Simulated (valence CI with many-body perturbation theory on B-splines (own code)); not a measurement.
## E1 transitions of Pa⁸⁶⁺

Level of theory: valence CI with perturbative core correlation (CI+MBPT): three valence electrons over a frozen Dirac-Fock core [He], radial functions for each j: 11 s, 11 p, 9 d, 7 f, 5 g, 2 h, 1 i, with the one-electron correlation potential Σ1 (screened to all orders), the two-electron term Σ2, the three-electron term Σ3, Breit, model QED; selected single and double excitations, second order for the rest (own B-spline code, finite nucleus).

No measured spectrum was set against this ion. As an estimate, large intervals hold to a few tenths of a per cent, small ones and those within an open d or f shell to about a per cent.

Lines 51 to 100 of 269 in falling wavelength, among levels below 23894 eV, chosen from the strongest by gf and those to the six lowest levels. Wavelengths and rates use the calculated energies. Electric multipoles are in the length gauge, E1 and E2 with the static RPA response of the core. Weak lines are less certain than strong ones. Lines between different terms over intervals too small for the method are left out, as are lines whose strength nearly cancels. The highest levels of a list are the least certain.

Levels are named by their leading jj configuration (3d3/2^4 stands for four electrons in 3d with j = 3/2), which in mixed levels can hold well under half, so a name can repeat and another be missing. Letters in brackets count levels of one name in rising energy.

| λ vac (nm) | Upper | Lower | A (s⁻¹) | S (a.u.) |
| --- | --- | --- | --- | --- |
| 0.9804 | (2p1/2^2 3p3/2) J=3/2 | (2p1/2^2 3s) J=1/2 | 1.10e+13 | 2.05e-02 |
| 0.9787 | (2p1/2 2p3/2 3p3/2) J=5/2 [b] | (2p1/2 2p3/2 3s) J=3/2 [b] | 5.88e+12 | 1.63e-02 |
| 0.9782 | (2s 2p3/2 3p3/2) J=3/2 [b] | (2s 2p3/2 3s) J=3/2 [b] | 5.70e+12 | 1.05e-02 |
| 0.9771 | (2s 2p1/2 3p3/2) J=3/2 [a] | (2s 2p1/2 3s) J=1/2 [a] | 1.17e+13 | 2.16e-02 |
| 0.9764 | (2s 2p1/2 3p3/2) J=5/2 | (2s 2p1/2 3s) J=3/2 | 1.22e+13 | 3.36e-02 |
| 0.9761 | (2s^2 3p3/2) J=3/2 | (2s^2 3s) J=1/2 | 1.28e+13 | 2.34e-02 |
| 0.9742 | (2p1/2 2p3/2 3p3/2) J=3/2 [b] | (2p1/2 2p3/2 3s) J=1/2 | 4.29e+12 | 7.82e-03 |
| 0.9702 | (2p1/2 2p3/2 3p3/2) J=5/2 [b] | (2p1/2 2p3/2 3s) J=5/2 | 6.14e+12 | 1.66e-02 |
| 0.9693 | (2s 2p3/2 3p3/2) J=3/2 [b] | (2s 2p3/2 3s) J=1/2 | 7.27e+12 | 1.31e-02 |
| 0.9693 | (2s 2p1/2 3p3/2) J=3/2 [b] | (2s 2p1/2 3s) J=3/2 | 5.91e+12 | 1.06e-02 |
| 0.9652 | (2s 2p3/2 3p3/2) J=1/2 [b] | (2s 2p3/2 3s) J=1/2 | 1.05e+13 | 9.34e-03 |
| 0.9637 | (2p1/2 2p3/2 3p3/2) J=3/2 [b] | (2p1/2 2p3/2 3s) J=3/2 [a] | 4.65e+12 | 8.22e-03 |
| 0.9581 | (2s 2p3/2 3p3/2) J=5/2 [a] | (2s 2p3/2 3s) J=5/2 | 7.22e+12 | 1.88e-02 |
| 0.9524 | (2p1/2 2p3/2 3p3/2) J=1/2 [b] | (2p1/2 2p3/2 3s) J=3/2 [b] | 1.00e+13 | 8.56e-03 |
| 0.2970 | (2s 2p3/2^2) J=5/2 | (2s^2 2p3/2) J=3/2 | 2.43e+13 | 1.89e-03 |
| 0.2945 | (2p1/2 2p3/2^2) J=3/2 | (2s 2p1/2 2p3/2) J=1/2 | 6.24e+13 | 3.14e-03 |
| 0.2945 | (2p1/2 2p3/2^2) J=3/2 | (2s 2p1/2 2p3/2) J=3/2 [b] | 7.51e+12 | 3.79e-04 |
| 0.2930 | (2p1/2 2p3/2^2) J=5/2 | (2s 2p1/2 2p3/2) J=3/2 [b] | 7.69e+13 | 5.73e-03 |
| 0.2919 | (2p1/2 2p3/2 3d5/2) J=5/2 [a] | (2s 2p1/2 3d5/2) J=5/2 [b] | 3.29e+13 | 2.43e-03 |
| 0.2917 | (2p3/2^3) J=3/2 | (2s 2p3/2^2) J=3/2 | 1.56e+14 | 7.63e-03 |
| 0.2917 | (2p1/2 2p3/2 3s) J=3/2 [b] | (2s 2p1/2 3s) J=1/2 [b] | 5.83e+13 | 2.86e-03 |
| 0.2915 | (2p1/2 2p3/2 3d3/2) J=5/2 [a] | (2s 2p1/2 3d3/2) J=5/2 | 4.05e+13 | 2.97e-03 |
| 0.2915 | (2p1/2 2p3/2 3d5/2) J=9/2 | (2s 2p1/2 3d5/2) J=7/2 | 6.47e+13 | 7.91e-03 |
| 0.2914 | (2p1/2 2p3/2 3p3/2) J=7/2 | (2s 2p1/2 3p3/2) J=5/2 | 6.63e+13 | 6.48e-03 |
| 0.2905 | (2p1/2 2p3/2 3d5/2) J=5/2 [b] | (2s 2p1/2 3d5/2) J=3/2 | 2.81e+13 | 2.04e-03 |
| 0.2905 | (2s 2p3/2 3d5/2) J=7/2 [b] | (2s^2 3d5/2) J=5/2 | 8.75e+13 | 8.47e-03 |
| 0.2905 | (2p1/2 2p3/2 3d3/2) J=5/2 [b] | (2s 2p1/2 3d3/2) J=3/2 [b] | 6.37e+13 | 4.62e-03 |
| 0.2904 | (2p1/2 2p3/2 3d3/2) J=7/2 | (2s 2p1/2 3d3/2) J=5/2 | 6.57e+13 | 6.36e-03 |
| 0.2904 | (2s 2p3/2 3p3/2) J=5/2 [b] | (2s^2 3p3/2) J=3/2 | 1.00e+14 | 7.25e-03 |
| 0.2904 | (2p1/2 2p3/2 3p1/2) J=5/2 | (2s 2p1/2 3p1/2) J=3/2 | 7.58e+13 | 5.50e-03 |
| 0.2903 | (2p1/2 2p3/2 3d5/2) J=7/2 [a] | (2s 2p1/2 3d5/2) J=5/2 [a] | 5.36e+13 | 5.17e-03 |
| 0.2902 | (2p1/2 2p3/2 3p1/2) J=3/2 [b] | (2s 2p1/2 3p1/2) J=1/2 [b] | 7.56e+13 | 3.65e-03 |
| 0.2901 | (2p1/2 2p3/2 3d5/2) J=7/2 [b] | (2s 2p1/2 3d5/2) J=5/2 [b] | 3.30e+13 | 3.18e-03 |
| 0.2901 | (2p1/2 2p3/2 3p3/2) J=5/2 [a] | (2s 2p1/2 3p3/2) J=3/2 [a] | 5.01e+13 | 3.62e-03 |
| 0.2897 | (2s 2p3/2 3d3/2) J=3/2 [b] | (2s^2 3d3/2) J=3/2 | 1.03e+14 | 4.94e-03 |
| 0.2895 | (2s 2p3/2 3d3/2) J=5/2 [b] | (2s^2 3d3/2) J=3/2 | 8.98e+13 | 6.45e-03 |
| 0.2894 | (2p1/2 2p3/2 3p3/2) J=5/2 [b] | (2s 2p1/2 3p3/2) J=3/2 [b] | 3.80e+13 | 2.73e-03 |
| 0.2894 | (2s 2p3/2 3p1/2) J=1/2 | (2s^2 3p1/2) J=1/2 | 1.05e+14 | 2.52e-03 |
| 0.2894 | (2p1/2 2p3/2 3s) J=5/2 | (2s 2p1/2 3s) J=3/2 | 7.49e+13 | 5.37e-03 |
| 0.2893 | (2s 2p3/2 3p1/2) J=3/2 [b] | (2s^2 3p1/2) J=1/2 | 1.03e+14 | 4.91e-03 |
| 0.2893 | (2s 2p3/2 3s) J=1/2 | (2s^2 3s) J=1/2 | 1.05e+14 | 2.52e-03 |
| 0.2892 | (2p1/2 2p3/2 3d5/2) J=7/2 [b] | (2s 2p1/2 3d5/2) J=7/2 | 3.90e+13 | 3.73e-03 |
| 0.2892 | (2p1/2 2p3/2 3d5/2) J=3/2 [b] | (2s 2p1/2 3d5/2) J=5/2 [b] | 5.55e+13 | 2.65e-03 |
| 0.2891 | (2s 2p3/2 3d5/2) J=5/2 [b] | (2s^2 3d5/2) J=5/2 | 9.69e+13 | 6.93e-03 |
| 0.2891 | (2p1/2 2p3/2 3d3/2) J=5/2 [a] | (2s 2p1/2 3d3/2) J=3/2 [a] | 3.26e+13 | 2.33e-03 |
| 0.2890 | (2p1/2 2p3/2 3d3/2) J=3/2 [a] | (2s 2p1/2 3d3/2) J=3/2 [a] | 5.96e+13 | 2.84e-03 |
| 0.2889 | (2p1/2 2p3/2 3p1/2) J=3/2 [a] | (2s 2p1/2 3p1/2) J=1/2 [a] | 4.39e+13 | 2.09e-03 |
| 0.2889 | (2s 2p3/2 3d5/2) J=3/2 [b] | (2s^2 3d5/2) J=5/2 | 1.02e+14 | 4.87e-03 |
| 0.2888 | (2p1/2 2p3/2 3p3/2) J=5/2 [b] | (2s 2p1/2 3p3/2) J=5/2 | 3.41e+13 | 2.43e-03 |
| 0.2887 | (2s 2p3/2 3p3/2) J=3/2 [b] | (2s^2 3p3/2) J=3/2 | 1.01e+14 | 4.79e-03 |

Time and hardware: the calculation behind this took 5.2 min of wall time on one thread of AMD EPYC 7R43 (Zen 3). The host was shared with other jobs, which can slow a run.
